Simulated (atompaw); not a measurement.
# PBEsol PAW (atompaw) dataset for Zn (Z = 30), scalar-relativistic all-electron reference.

zinc (Zn), PAW, made with atompaw 4.2.0.5 (PBEsol, scalar-relativistic). Core [Ar] 3d10, reference 4s2 4p0. Waves: 4s (bound): rc 2.20 bohr; 4s channel at 0.7 Ry: rc 2.50 bohr; 4p (bound, empty): rc 2.50 bohr; 4p channel at 3.4 Ry: rc 2.50 bohr. Local part: troulliermartins scheme with l = 2 at 0 Ry, radius 2.20 bohr. Core correction: smooth core density matched at 2.25 bohr. Augmentation charge: sinc compensation charge, radius 2.35 bohr; PAW radius 2.50 bohr; waves and projectors: custom polynom2 7 10 vanderbiltortho.

(1) Does the generator finish with these settings?

Results:

(1) No. atompaw 4.2.0.5 stopped with "atompaw: The overlap operator has at least one negative eigenvalue!": the overlap operator built from these waves and projectors is not positive definite.

Time and hardware: the atompaw run behind this lasted 7 s of wall time on one thread (processor not recorded).
